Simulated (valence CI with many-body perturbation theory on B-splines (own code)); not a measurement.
Questions on Lr90+

Level of theory: valence CI with perturbative core correlation (CI+MBPT): three valence electrons over a frozen Dirac-Fock core [Ne], a basis of 9 s, 9 p, 8 d, 6 f, 3 g, 1 h functions for each j, with the one-electron correlation potential Σ1 (screened to all orders), the two-electron term Σ2, the three-electron term Σ3, Breit, model QED; selected single and double excitations, second order for the rest, scaled by the run's own slope (own B-spline code, finite nucleus).

The last digits are not significant, and no measured levels were compared; by estimate large intervals hold to a few tenths of a per cent, small ones and those within an open d or f shell to about a per cent.

Levels are named by their leading jj configuration (3d3/2^4 stands for four electrons in 3d with j = 3/2), which in mixed levels can hold well under half, so a name can repeat and another be missing.

Rates and lifetimes use the calculated energies. Strong lines usually hold to 10 to 20 %, long lifetimes can be off by a factor of two.

Question: What is the ground level?

Answer: (3s^2 3p1/2) J=1/2, composition 100 % 3s2.3p 2P°, g = 0.623.

Question: Among levels below 4634.4 eV, which E1 lines absorb most strongly from the ground level?

Answer: to (3s^2 3d3/2) J=3/2 at 0.5464 nm, f = 0.951; to (3s 3p1/2 3p3/2) J=1/2 at 0.5585 nm, f = 0.342; to (3s 3p1/2 3p3/2) J=3/2 at 0.5649 nm, f = 0.0753.

Question: What are the static dipole polarisabilities of the lowest levels?

Answer: (3s^2 3p1/2) J=1/2 0.000441 bohr³, of which the core gives 9.32e-06.

Question: What is the ionisation energy?

Answer: 15576 eV; NIST lists 15600 ± 300 eV (theoretical).

Question: Where does the other parity begin?

Answer: At (3s 3p1/2^2) J=1/2, 295.2 eV.

Question: How well does LS coupling describe the low levels?

Answer: Among the lowest 20 levels the leading LS term, summed over configurations, holds 60 % on average. For single configurations the figures are 56 % in LS and 92 % in jj coupling. Terms mix most in the J = 5/2 level at 3218.0 eV, where the leading one holds 37 %.

Run time: the run behind this took 13 s on one thread of Arm Neoverse V2. The host was shared with other jobs.
